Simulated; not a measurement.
Nudged elastic band run: ClF₃GeH₄OSi

Input:

```yaml
crystal:
  periodic: [false, false, false]
  atoms:
    - { symbol: Ge, position_ang: [-0.147044, -0.007571, -0.087825] }
    - { symbol: F, position_ang: [-0.922908, -0.450761, 1.354607] }
    - { symbol: F, position_ang: [1.523187, -0.295571, -0.14896] }
    - { symbol: Cl, position_ang: [-0.809307, 1.772681, -0.994275] }
    - { symbol: F, position_ang: [-0.704805, -1.239781, -1.119021] }
    - { symbol: O, position_ang: [0.765873, 1.451525, 1.620964] }
    - { symbol: Si, position_ang: [2.329896, 2.067381, 1.755234] }
    - { symbol: H, position_ang: [3.238805, 1.042273, 2.299139] }
    - { symbol: H, position_ang: [2.727952, 2.484114, 0.403981] }
    - { symbol: H, position_ang: [2.284971, 3.222783, 2.675615] }
    - { symbol: H, position_ang: [0.248781, 1.322028, 2.404941] }
basis:
  gaussian: { orbitals: def2-SVP }
hamiltonian:
  xc: hf
neb:
  order_check: false
  images: 5
  f_tol: 0.03
  max_iterations: 60
  final_atoms:
    - { symbol: Ge, position_ang: [0.42612545, 0.28686267, -0.27692637] }
    - { symbol: F, position_ang: [-1.5022139, 0.82891645, 2.2200655] }
    - { symbol: F, position_ang: [1.77271953, 0.15438894, -1.30146354] }
    - { symbol: Cl, position_ang: [-1.14226668, 1.22177171, -1.30287881] }
    - { symbol: F, position_ang: [0.02123394, -1.29291824, 0.15695637] }
    - { symbol: O, position_ang: [0.95960309, 1.15035013, 1.11116559] }
    - { symbol: Si, position_ang: [2.37489523, 1.83418819, 1.70739692] }
    - { symbol: H, position_ang: [3.39625201, 0.78185482, 1.86174598] }
    - { symbol: H, position_ang: [2.84214446, 2.87156806, 0.76898857] }
    - { symbol: H, position_ang: [2.02683875, 2.42517334, 3.01142888] }
    - { symbol: H, position_ang: [-0.63993088, 1.10694493, 2.20792091] }
  initial_path:
    images:
      - { positions_ang: [[-0.147044, -0.007571, -0.087825], [-0.922908, -0.450761, 1.354607], [1.523187, -0.295571, -0.14896], [-0.809307, 1.772681, -0.994275], [-0.704805, -1.239781, -1.119021], [0.765873, 1.451525, 1.620964], [2.329896, 2.067381, 1.755234], [3.238805, 1.042273, 2.299139], [2.727952, 2.484114, 0.403981], [2.284971, 3.222783, 2.675615], [0.248781, 1.322028, 2.404941]] }
      - { positions_ang: [[-0.10092241, -0.00971533, -0.05016696], [-0.65544654, -0.25184488, 1.58498517], [1.54912528, -0.24616282, -0.24503925], [-0.83951216, 1.77832644, -0.9660956], [-0.75314097, -1.28584119, -0.90448577], [0.79005707, 1.56429292, 1.27562564], [2.25647339, 2.03225994, 1.72673709], [3.04182747, 0.9102894, 2.20027101], [2.87162012, 2.58196997, 0.62444421], [2.06612742, 3.01916543, 2.74552448], [0.30919234, 1.27636112, 2.17259998]] }
      - { positions_ang: [[-0.05480083, -0.01185967, -0.01250892], [-0.38798508, -0.05292877, 1.81536334], [1.57506355, -0.19675464, -0.3411185], [-0.86971732, 1.78397189, -0.93791619], [-0.80147694, -1.33190138, -0.68995053], [0.81424114, 1.67706085, 0.93028729], [2.18305078, 1.99713888, 1.69824017], [2.84484994, 0.7783058, 2.10140302], [3.01528825, 2.67982595, 0.84490742], [1.84728384, 2.81554785, 2.81543396], [0.36960368, 1.23069423, 1.94025895]] }
      - { positions_ang: [[-0.00867924, -0.014004, 0.02514912], [-0.12052363, 0.14598735, 2.04574151], [1.60100183, -0.14734646, -0.43719775], [-0.89992249, 1.78961733, -0.90973679], [-0.84981291, -1.37796157, -0.4754153], [0.83842521, 1.78982877, 0.58494893], [2.10962816, 1.96201782, 1.66974326], [2.6478724, 0.6463222, 2.00253502], [3.15895637, 2.77768192, 1.06537063], [1.62844026, 2.61193028, 2.88534343], [0.43001503, 1.18502735, 1.70791793]] }
      - { positions_ang: [[0.13625565, 0.08628489, -0.07554271], [-0.58108705, 0.37363038, 2.10384951], [1.65824106, -0.04676799, -0.72528635], [-0.98070388, 1.60033546, -1.04078413], [-0.55946396, -1.3496138, -0.26462474], [0.87881784, 1.57666922, 0.76035448], [2.19805052, 1.91940794, 1.68229448], [2.89733227, 0.69149974, 1.95560534], [3.0533524, 2.8089773, 0.96657661], [1.76123976, 2.54967797, 2.92737192], [0.07336639, 1.15899988, 1.87458559]] }
      - { positions_ang: [[0.28119055, 0.18657378, -0.17623454], [-1.04165047, 0.60127342, 2.1619575], [1.71548029, 0.05381048, -1.01337494], [-1.06148528, 1.41105359, -1.17183147], [-0.26911501, -1.32126602, -0.05383419], [0.91921046, 1.36350968, 0.93576004], [2.28647287, 1.87679807, 1.6948457], [3.14679214, 0.73667728, 1.90867566], [2.94774843, 2.84027268, 0.86778259], [1.89403925, 2.48742565, 2.9694004], [-0.28328224, 1.1329724, 2.04125325]] }
      - { positions_ang: [[0.42612545, 0.28686267, -0.27692637], [-1.5022139, 0.82891645, 2.2200655], [1.77271953, 0.15438894, -1.30146354], [-1.14226668, 1.22177171, -1.30287881], [0.02123394, -1.29291824, 0.15695637], [0.95960309, 1.15035013, 1.11116559], [2.37489523, 1.83418819, 1.70739692], [3.39625201, 0.78185482, 1.86174598], [2.84214446, 2.87156806, 0.76898857], [2.02683875, 2.42517334, 3.01142888], [-0.63993088, 1.10694493, 2.20792091]] }
```

Launched with:

```bash
$ dft run input.yaml --threads 4 --pin off --max-ram 5120MiB --backend cpu --events-out ev --progress --plain --runs-dir out
```

Output, in part (warnings, iteration lines, the closing report on the highest movable image, with atoms numbered from 0):

```
NEB end point (image 0): max|allowed force component| = 2.644e-2 eV/Å (the criterion of neb.relax_end_points is 1.000e-2)
NEB end point (image 6): max|allowed force component| = 2.189e-2 eV/Å (the criterion of neb.relax_end_points is 1.000e-2)
NEB iter   1: max|band force component| = 7.531e0 eV/Å  barrier→ = 5.4070 eV  barrier← = 5.3026 eV  Δτ_max = 0.2000 Å  (255 SCF iters)
NEB iter   2: max|band force component| = 3.996e0 eV/Å  barrier→ = 2.9516 eV  barrier← = 2.8472 eV  Δτ_max = 0.2000 Å  (187 SCF iters)
NEB iter   3: max|band force component| = 4.334e0 eV/Å  barrier→ = 1.9645 eV  barrier← = 1.8601 eV  Δτ_max = 0.0987 Å  (173 SCF iters)
NEB iter   4: max|band force component| = 1.253e0 eV/Å  barrier→ = 1.5868 eV  barrier← = 1.4824 eV  Δτ_max = 0.1989 Å  (172 SCF iters)
NEB iter   5: max|band force component| = 1.962e0 eV/Å  barrier→ = 1.2006 eV  barrier← = 1.0962 eV  Δτ_max = 0.0988 Å  (175 SCF iters)
NEB iter   6: max|band force component| = 1.145e0 eV/Å  barrier→ = 0.9642 eV  barrier← = 0.8598 eV  Δτ_max = 0.1944 Å  (170 SCF iters)
NEB iter   7: max|band force component| = 7.455e-1 eV/Å  barrier→ = 0.8548 eV  barrier← = 0.7504 eV  Δτ_max = 0.2000 Å  (170 SCF iters)
NEB iter   8: max|band force component| = 5.073e-1 eV/Å  barrier→ = 0.7233 eV  barrier← = 0.6189 eV  Δτ_max = 0.1897 Å  (171 SCF iters)
NEB iter   9: max|band force component| = 6.756e-1 eV/Å  barrier→ = 0.6020 eV  barrier← = 0.4976 eV  CI = image 3  Δτ_max = 0.2000 Å  (169 SCF iters)
NEB iter  10: max|band force component| = 1.174e0 eV/Å  barrier→ = 0.9395 eV  barrier← = 0.8351 eV  CI = image 3  Δτ_max = 0.2000 Å  (170 SCF iters)
NEB iter  11: max|band force component| = 1.082e0 eV/Å  barrier→ = 1.1377 eV  barrier← = 1.0333 eV  CI = image 3  Δτ_max = 0.0947 Å  (167 SCF iters)
NEB iter  12: max|band force component| = 4.680e-1 eV/Å  barrier→ = 1.0977 eV  barrier← = 0.9933 eV  CI = image 3  Δτ_max = 0.1012 Å  (170 SCF iters)
NEB iter  13: max|band force component| = 9.242e-1 eV/Å  barrier→ = 1.0918 eV  barrier← = 0.9874 eV  CI = image 3  Δτ_max = 0.0498 Å  (171 SCF iters)
NEB iter  14: max|band force component| = 9.438e-2 eV/Å  barrier→ = 1.0903 eV  barrier← = 0.9859 eV  CI = image 3  Δτ_max = 0.0999 Å  (175 SCF iters)
NEB iter  15: max|band force component| = 1.036e-1 eV/Å  barrier→ = 1.0891 eV  barrier← = 0.9847 eV  CI = image 3  Δτ_max = 0.0342 Å  (172 SCF iters)
NEB iter  16: max|band force component| = 7.400e-2 eV/Å  barrier→ = 1.0871 eV  barrier← = 0.9827 eV  CI = image 3  Δτ_max = 0.0502 Å  (177 SCF iters)
NEB iter  17: max|band force component| = 1.829e-1 eV/Å  barrier→ = 1.0846 eV  barrier← = 0.9802 eV  CI = image 3  Δτ_max = 0.0252 Å  (174 SCF iters)
NEB iter  18: max|band force component| = 4.962e-2 eV/Å  barrier→ = 1.0833 eV  barrier← = 0.9790 eV  CI = image 3  Δτ_max = 0.0500 Å  (178 SCF iters)
NEB iter  19: max|band force component| = 6.946e-2 eV/Å  barrier→ = 1.0813 eV  barrier← = 0.9769 eV  CI = image 3  Δτ_max = 0.0250 Å  (175 SCF iters)
NEB iter  20: max|band force component| = 9.545e-2 eV/Å  barrier→ = 1.0803 eV  barrier← = 0.9759 eV  CI = image 3  Δτ_max = 0.0125 Å  (178 SCF iters)
NEB iter  21: max|band force component| = 3.335e-2 eV/Å  barrier→ = 1.0799 eV  barrier← = 0.9755 eV  CI = image 3  Δτ_max = 0.0250 Å  (179 SCF iters)
NEB iter  22: max|band force component| = 3.965e-2 eV/Å  barrier→ = 1.0792 eV  barrier← = 0.9748 eV  CI = image 3  Δτ_max = 0.0250 Å  (180 SCF iters)
NEB iter  23: max|band force component| = 3.328e-2 eV/Å  barrier→ = 1.0786 eV  barrier← = 0.9742 eV  CI = image 3  Δτ_max = 0.0250 Å  (178 SCF iters)
NEB iter  24: max|band force component| = 3.821e-2 eV/Å  barrier→ = 1.0782 eV  barrier← = 0.9738 eV  CI = image 3  Δτ_max = 0.0250 Å  (180 SCF iters)
NEB iter  25: max|band force component| = 3.932e-2 eV/Å  barrier→ = 1.0778 eV  barrier← = 0.9734 eV  CI = image 3  Δτ_max = 0.0500 Å  (180 SCF iters)
NEB iter  26: max|band force component| = 2.161e-2 eV/Å  barrier→ = 1.0777 eV  barrier← = 0.9733 eV  CI = image 3  Δτ_max = 0.0000 Å  (443 SCF iters)
Total energy: -87039.94695915 eV, -3198.6590529537 hartree
Atom 0 at     0.088324     0.326870    -0.024980 Å, force     0.001215    -0.003237    -0.002763 eV/Å
Atom 1 at    -1.226821     0.672421     1.425829 Å, force    -0.003263     0.002962    -0.007605 eV/Å
Atom 2 at     1.612576     0.237184    -0.823733 Å, force     0.002253     0.000599     0.000508 eV/Å
Atom 3 at    -1.082664     1.346963    -1.448665 Å, force    -0.003413     0.000503     0.003518 eV/Å
Atom 4 at    -0.167716    -1.328114     0.211493 Å, force    -0.000580     0.000315     0.002701 eV/Å
Atom 5 at     0.832412     1.254787     1.379350 Å, force     0.002022    -0.000638     0.003108 eV/Å
Atom 6 at     2.386919     1.812820     1.812265 Å, force    -0.003513    -0.004283    -0.000730 eV/Å
Atom 7 at     3.275606     0.650419     1.945040 Å, force     0.000386    -0.000106    -0.000850 eV/Å
Atom 8 at     2.843267     2.739237     0.767462 Å, force    -0.001045     0.002363     0.001361 eV/Å
Atom 9 at     2.201228     2.499024     3.101541 Å, force     0.000002     0.001486    -0.000780 eV/Å
Atom 10 at    -0.227730     1.157489     1.818798 Å, force     0.005938     0.000035     0.001531 eV/Å
Dipole moment:     0.446958     0.592080     0.507728 e Å
```

It converged. A vibrational analysis at the climbing image gives one clearly imaginary mode, 1348i cm⁻¹: a first-order saddle point. The orbitals stay closed-shell, which can raise the energy where a bond breaks towards radicals; this wasn't checked here.

Final band (atoms are numbered from 1 in the order of the input):

```csv
image,path coordinate (Å),energy (kJ/mol),Ge1–F2 (Å),O6–H11 (Å),Ge1–O6 (Å)
0,0.00,0.0,1.70,0.95,2.43
1,1.05,6.3,1.71,0.95,2.26
2,2.10,24.2,1.74,0.95,2.04
3,3.15,104.0,1.99,1.15,1.84
4,3.63,40.8,2.33,1.58,1.75
5,4.12,13.1,2.79,1.88,1.73
6,4.60,10.1,3.20,1.94,1.72
```

Run time: 3.4 min on 4 threads of Arm Neoverse V2, with other jobs on the host, peak memory 0.42 GiB.
